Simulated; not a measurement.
C2H5NOSi can be A, `O=C=NC[SiH3]`, or B, `C1=NCO[SiH2]1`.

Calculated with an electronic-structure code (gas phase, PBE0-D4/def2-TZVP geometries, no zero-point term in ΔE). CCSD(T)/CBS is the MP2 limit (def2-TZVPP, def2-QZVPP) plus CCSD(T) − MP2 in def2-TZVPP, frozen cores. DFT in def2-TZVPP. B3LYP here is the variant with VWN-RPA as its local correlation; programs differ in this. One conformer a species, not always the lowest.

Question: Which isomer does CCSD(T)/CBS put lower? Give the gap. (Estimate.)

Answer: The calculation gave: B, by 16.7 kcal/mol.

Question: Give E(B) − E(A) in kcal/mol with B2PLYP, ωB97M-V, B3LYP-D4, PBE-D4, PBE0-D4, CCSD/def2-TZVPP, HF/def2-TZVPP. (Estimate.)

Answer: the program gave: B2PLYP -10.3, ωB97M-V -14.5, B3LYP-D4 -9.9, PBE-D4 -8.4, PBE0-D4 -12.2, CCSD/def2-TZVPP -16.1, HF/def2-TZVPP -13.0. None reverses the order clearly.

Largest T1 diagnostic: 0.015.

The D4 term adds −1.1 kcal/mol with B3LYP and −0.5 kcal/mol with PBE0; it sums over pairs of atoms, weighted by their polarisabilities, and B3LYP, whose exchange is more repulsive, gets the larger term. From PBE to PBE0 (25 % exact exchange), in def2-TZVPP and without D4, E(B) − E(A) moves by −4.0 kcal/mol.

Wall times of runs on species here (10 atoms): PBE-D4/def2-TZVPP single point (2 runs), 1.8 to 1.9 s each; B97M-V/def2-TZVPP single point, 7 s; MP2/def2-QZVPP single point (2 runs), 16 s each; PBE0-D4/def2-TZVP vibrational analysis, 1.7 min. They ran on 4 threads of Arm Neoverse V2. The hosts were shared with other jobs. The program was a development build.
